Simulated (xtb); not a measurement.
xtb input (GFN2-xTB):

```bash
xtb mol.xyz --gfn 2 --sp --chrg -1 --uhf 0
```
mol.xyz:
```
4

Ta     0.05661744     0.12723020     0.10502001
O      1.31724665    -0.78285220    -0.97746607
O     -0.70968001    -1.14146538     1.05166593
O     -1.12420080     0.76334200    -1.03250748
```

Output:

```
           -------------------------------------------------
          |                Calculation Setup                |
           -------------------------------------------------

           -------------------------------------------------
          |                 G F N 2 - x T B                 |
           -------------------------------------------------

        Reference                      10.1021/acs.jctc.8b01176
      * Hamiltonian:
        H0-scaling (s, p, d)           1.850000    2.230000    2.230000
        zeta-weighting                 0.500000
      * Dispersion:
        s8                             2.700000
        a1                             0.520000
        a2                             5.000000
        s9                             5.000000
      * Repulsion:
        kExp                           1.500000    1.000000
        rExp                           1.000000
      * Coulomb:
        alpha                          2.000000
        third order                    shell-resolved
        anisotropic                    true
        a3                             3.000000
        a5                             4.000000
        cn-shift                       1.200000
        cn-exp                         4.000000
        max-rad                        5.000000

          ...................................................
          :                      SETUP                      :
          :.................................................:
          :  # basis functions                  22          :
          :  # atomic orbitals                  21          :
          :  # shells                            9          :
          :  # electrons                        24          :
          :  max. iterations                   250          :
          :  Hamiltonian                  GFN2-xTB          :
          :  restarted?                      false          :
          :  GBSA solvation                  false          :
          :  PC potential                    false          :
          :  electronic temp.          300.0000000     K    :
          :  accuracy                    1.0000000          :
          :  -> integral cutoff          0.2500000E+02      :
          :  -> integral neglect         0.1000000E-07      :
          :  -> SCF convergence          0.1000000E-05 Eh   :
          :  -> wf. convergence          0.1000000E-03 e    :
          :  Broyden damping             0.4000000          :
          :  net charge                         -1          :
          :  unpaired electrons                  0          :
          ...................................................

 iter      E             dE          RMSdq      gap      omega  full diag
   1    -13.8945756 -0.138946E+02  0.120E+01    0.50       0.0  T
   2    -13.9441293 -0.495537E-01  0.156E+01    3.84       1.0  T
   3    -14.2795739 -0.335445E+00  0.975E+00    2.30       1.0  T
   4    -14.3287133 -0.491394E-01  0.457E+00    1.43       1.0  T
   5    -14.3195997  0.911363E-02  0.477E+00    1.26       1.0  T
   6    -14.3456352 -0.260356E-01  0.111E+00    1.60       1.0  T
   7    -14.3463012 -0.665986E-03  0.143E-01    1.67       1.0  T
   8    -14.3462920  0.918965E-05  0.182E-01    1.68       1.0  T
   9    -14.3463053 -0.132594E-04  0.402E-02    1.67       1.2  T
  10    -14.3463060 -0.704698E-06  0.760E-03    1.67       6.6  T
  11    -14.3463061 -0.528058E-07  0.275E-03    1.67      18.2  T
  12    -14.3463061 -0.536590E-08  0.652E-04    1.67      76.7  T
  13    -14.3463061  0.914611E-10  0.353E-04    1.67     141.6  T

   *** convergence criteria satisfied after 13 iterations ***

         #    Occupation            Energy/Eh            Energy/eV
      -------------------------------------------------------------
         1        2.0000           -0.4750545             -12.9269
       ...           ...                  ...                  ...
         6        2.0000           -0.2329305              -6.3384
         7        2.0000           -0.2295272              -6.2458
         8        2.0000           -0.2181564              -5.9363
         9        2.0000           -0.2081106              -5.6630
        10        2.0000           -0.2071748              -5.6375
        11        2.0000           -0.2037654              -5.5447
        12        2.0000           -0.1948820              -5.3030 (HOMO)
        13                         -0.1335311              -3.6336 (LUMO)
        14                         -0.0518128              -1.4099
        15                         -0.0367445              -0.9999
        16                          0.0381514               1.0382
        17                          0.0451692               1.2291
       ...                                ...                  ...
        21                          0.7082749              19.2731
      -------------------------------------------------------------
                  HL-Gap            0.0613509 Eh            1.6694 eV
             Fermi-level           -0.1642065 Eh           -4.4683 eV

 SCC (total)                   0 d,  0 h,  0 min,  0.003 sec
 SCC setup                      ...        0 min,  0.000 sec (  1.863%)
 Dispersion                     ...        0 min,  0.000 sec (  0.510%)
 classical contributions        ...        0 min,  0.000 sec (  0.322%)
 integral evaluation            ...        0 min,  0.001 sec ( 16.225%)
 iterations                     ...        0 min,  0.002 sec ( 53.481%)
 molecular gradient             ...        0 min,  0.001 sec ( 25.323%)
 printout                       ...        0 min,  0.000 sec (  2.028%)

         :::::::::::::::::::::::::::::::::::::::::::::::::::::
         ::                     SUMMARY                     ::
         :::::::::::::::::::::::::::::::::::::::::::::::::::::
         :: total energy             -14.315285044326 Eh    ::
         :: gradient norm              0.054924717368 Eh/a0 ::
         :: HOMO-LUMO gap              1.669442102838 eV    ::
         ::.................................................::
         :: SCC energy               -14.346305914735 Eh    ::
         :: -> isotropic ES            0.261436091692 Eh    ::
         :: -> anisotropic ES          0.009232953144 Eh    ::
         :: -> anisotropic XC         -0.003819674057 Eh    ::
         :: -> dispersion             -0.002431442440 Eh    ::
         :: repulsion energy           0.031020870409 Eh    ::
         :: add. restraining           0.000000000000 Eh    ::
         :: total charge              -1.000000000000 e     ::
         :::::::::::::::::::::::::::::::::::::::::::::::::::::

           -------------------------------------------------
          |                Property Printout                |
           -------------------------------------------------

    * Orbital Energies and Occupations

         #    Occupation            Energy/Eh            Energy/eV
      -------------------------------------------------------------
         1        2.0000           -0.4750545             -12.9269
         2        2.0000           -0.4436134             -12.0713
         3        2.0000           -0.4359796             -11.8636
         4        2.0000           -0.2885446              -7.8517
         5        2.0000           -0.2389952              -6.5034
         6        2.0000           -0.2329305              -6.3384
         7        2.0000           -0.2295272              -6.2458
         8        2.0000           -0.2181564              -5.9363
         9        2.0000           -0.2081106              -5.6630
        10        2.0000           -0.2071748              -5.6375
        11        2.0000           -0.2037654              -5.5447
Note: The following floating-point exceptions are signalling: IEEE_DENORMAL
normal termination of xtb
        12        2.0000           -0.1948820              -5.3030 (HOMO)
        13                         -0.1335311              -3.6336 (LUMO)
        14                         -0.0518128              -1.4099
        15                         -0.0367445              -0.9999
        16                          0.0381514               1.0382
        17                          0.0451692               1.2291
        18                          0.0879813               2.3941
        19                          0.4210107              11.4563
        20                          0.6710835              18.2611
        21                          0.7082749              19.2731
      -------------------------------------------------------------
                  HL-Gap            0.0613509 Eh            1.6694 eV
             Fermi-level           -0.1642065 Eh           -4.4683 eV

     #   Z          covCN         q      C6AA      α(0)
     1  73 Ta       2.165     0.868   372.385    45.155
     2   8 O        0.721    -0.628    26.886     6.948
     3   8 O        0.722    -0.620    26.699     6.924
     4   8 O        0.722    -0.620    26.699     6.924

 Mol. C6AA /au·bohr⁶  :       1161.561503
 Mol. C8AA /au·bohr⁸  :     104068.309087
 Mol. α(0) /au        :         65.950756

Wiberg/Mayer (AO) data.
largest (>0.10) Wiberg bond orders for each atom

 ---------------------------------------------------------------------------
     #   Z sym  total        # sym  WBO       # sym  WBO       # sym  WBO
 ---------------------------------------------------------------------------
     1  73 Ta   5.624 --     4 O    1.911     3 O    1.911     2 O    1.802
     2   8 O    2.090 --     1 Ta   1.802     4 O    0.144     3 O    0.144
     3   8 O    2.178 --     1 Ta   1.911     2 O    0.144     4 O    0.123
     4   8 O    2.178 --     1 Ta   1.911     2 O    0.144     3 O    0.123
 ---------------------------------------------------------------------------

Topologies differ in total number of bonds
Writing topology from bond orders to xtbtopo.mol

molecular dipole:
                 x           y           z       tot (Debye)
 q only:        0.680       1.580       1.309
   full:        1.296       2.555       2.077       8.995
molecular quadrupole (traceless):
                xx          xy          yy          xz          yz          zz
 q only:       -1.585       3.660       1.856       2.979       4.097      -0.271
  q+dip:       -1.853       4.303       2.179       3.492       4.855      -0.327
   full:       -1.974       4.746       2.364       3.839       5.308      -0.389

           -------------------------------------------------
          | TOTAL ENERGY              -14.315285044326 Eh   |
          | GRADIENT NORM               0.054924717368 Eh/α |
          | HOMO-LUMO GAP               1.669442102838 eV   |
           -------------------------------------------------

------------------------------------------------------------------------
------------------------------------------------------------------------
 total:
 SCF:
```

This state (charge -1, singlet) is run at the relaxed geometry of the species with charge 0 and multiplicity 2.
